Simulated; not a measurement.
## Two structures of BFH3Si2−

Structure a is a singlet given by its coordinates and structure b is a singlet given by its coordinates. Both are isolated ions in the gas phase, relaxed with PBE0-D3(BJ)/def2-SVPD.

a (Å):

```xyz
7

B     0.0432   -1.1838    0.1337
F     1.1221    0.6089   -2.2911
Si   -0.3519   -2.4272   -1.3017
Si   -0.1945   -0.2457   -1.6501
H     0.0379    0.1186    0.0359
H     0.3438   -1.3163    1.3021
H    -1.1728    0.9061   -1.7169
```

Close contacts (Å): B1–Si3 1.94, B1–Si4 2.03, F2–Si4 1.70, Si3–Si4 2.21, B1–H5 1.31, B1–H6 1.21, Si4–H5 1.74, Si4–H7 1.51.

b (Å):

```csv
atom,x (Å),y (Å),z (Å)
B,0.5332,-1.1779,-0.1986
F,-0.8071,0.4939,-2.4300
Si,0.2475,0.5099,-1.1138
Si,0.9191,-2.5607,0.8969
H,-0.3664,1.5772,-0.2443
H,1.4658,1.1560,-1.7279
H,1.4112,-2.0053,-0.7069
```

Close contacts (Å): B1–Si3 1.94, B1–Si4 1.81, F2–Si3 1.69, B1–H7 1.31, Si3–H5 1.51, Si3–H6 1.51, Si4–H7 1.77.

Energies in hartree; the thermal terms are from PBE0-D3(BJ)/def2-SVPD harmonic frequencies (ideal gas, rigid rotor, one conformer each, 400 K, 1 atm) and include the zero-point energy:

|  | a | b |
| --- | --- | --- |
| E, CCSD(T)/def2-SVPD | −704.022631 | −704.018235 |
| E, MP2/def2-SVPD | −703.966314 | −703.957439 |
| E, MP2/def2-TZVPPD | −704.429164 | −704.417244 |
| zero-point energy | 0.032228 | 0.030674 |
| H(400 K) − E | 0.042191 | 0.041326 |
| G(400 K) − E | −0.008876 | −0.012767 |

Question: Correct the CCSD(T) difference for the basis set by the MP2 change, then work out ΔE, ΔE₀, ΔH and ΔG for a → b in kJ/mol (1 Eh = 2625.50 kJ/mol) and the equilibrium ratio [b]/[a].

Answer: 1. Differences b − a: CCSD(T) +0.004396, MP2 in the small set +0.008875, MP2 in the large set +0.011920 Eh.
2. ΔE = +0.004396 + (+0.011920 − (+0.008875)) = +0.007441 Eh = +19.54 kJ/mol.
3. ΔE₀ = ΔE + ΔZPE = +0.007441 + (−0.001554) Eh = +15.46 kJ/mol.
4. ΔH = ΔE + (−0.000865) Eh = +17.27 kJ/mol.
5. ΔG = ΔE + (−0.003891) Eh = +9.32 kJ/mol, so ΔS = (ΔH − ΔG)/T = +19.9 J/(mol K).
6. kT = 1.2667 mEh, so K = [b]/[a] = exp(−ΔG/kT) = exp(−2.80) ≈ 0.061.

Structure a is favoured at this temperature. An error of 4 kJ/mol in ΔG would change K by a factor of 3.3. HF/def2-SVPD gave ΔE the other sign. Mirror images and further conformers aren't counted.

Other levels gave ΔE = +38.5 (PBE0-D3(BJ)/def2-SVPD); −20.0 (HF/def2-SVPD); +23.3 (MP2/def2-SVPD); +11.5 (CCSD(T)/def2-SVPD) kJ/mol. The correlated steps freeze 12 core orbitals. Programs: an electronic-structure code.

Timing: 10 timed runs behind this (inputs of 7 atoms) needed 3 to 47 s of wall time each (median 6.8 s), on 2 threads of Intel Xeon 6975P-C (Granite Rapids). Launch command: `dft run input.yaml --threads 2 --pin off --max-ram 4350MiB --events-out events.jsonl --progress --plain --runs-dir runs`. The hosts were shared, and the program was a development build.
